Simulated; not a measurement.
`C=[N][Al]([SiH3])[SiH3]` → `C=[N][AlH][SiH3]` + `[SiH2]` at 298.15 K and 1 bar (silylene loss).

Computed with an electronic-structure code on PBE0-D4/def2-TZVP structures; ΔE is electronic, products minus reactants. CBS: MP2 limit from def2 TZ/QZ plus the TZ coupled-cluster correction, frozen cores. This one scheme is used for every species. One conformer a species, not always the lowest.

```tsv
species	CCSD(T)/CBS energy (Eh)	H − E (kJ/mol)	S (J/(mol·K))
`C=[N][Al]([SiH3])[SiH3]`	-917.72125	237.7	428.0
`C=[N][AlH][SiH3]`	-627.43666	183.1	357.6
`[SiH2]`	-290.19011	40.6	207.5
```

H − E and S are ideal-gas, rigid-rotor, harmonic terms from PBE0-D4/def2-TZVP, for one conformer and one mirror image of each species. 1 Eh = 2625.50 kJ/mol, R = 8.31446 J/(mol·K).

Task: By hand: ΔE, ΔH, ΔS and ΔG.

Result: ΔE = (-627.43666) + (-290.19011) − (-917.72125) = 0.09448 Eh = 248.1 kJ/mol. Δ(H − E) = 183.1 + 40.6 − 237.7 = -14.0, so ΔH = 234.1 kJ/mol. ΔS = 357.6 + 207.5 − 428.0 = 137.1 J/(mol·K). ΔG = 234.1 − 298.15 × (137.1)/1000 = 193.2 kJ/mol.

Task: By hand: the equilibrium constant, and the temperature at which ΔG would vanish if ΔH and ΔS stayed fixed.

Result: log₁₀ K = −ΔG/(RT ln 10) = -33.8. ΔG = 0 at ΔH/ΔS = 1708 K.

The number of gas molecules changes by +1, which sets the sign of ΔS. A doubt of 5 kJ/mol in ΔE shifts log₁₀ K by 0.9 here. Other conformers and mirror images would add mixing entropy, several J/(mol·K) or more a flexible species. Modes under 60 cm⁻¹, often nearly free rotors, make the harmonic entropy too high. These are equilibria of isolated gas molecules and say nothing of rates. Largest T1 diagnostic: 0.016 (customary marks: 0.02 for closed shells, 0.045 for open ones).

Wall times of runs on species here (3 to 13 atoms): PBE0-D4/def2-TZVP vibrational analysis (3 runs), 0.9 s to 4.7 min each; PBE0-D4/def2-TZVP relaxation (3 runs), 1.3 s to 7.6 min each. They ran on 2 to 4 threads of Arm Neoverse V2 or Intel Xeon 6975P-C (where recorded). Some hosts were shared with other jobs. The program was a development build.
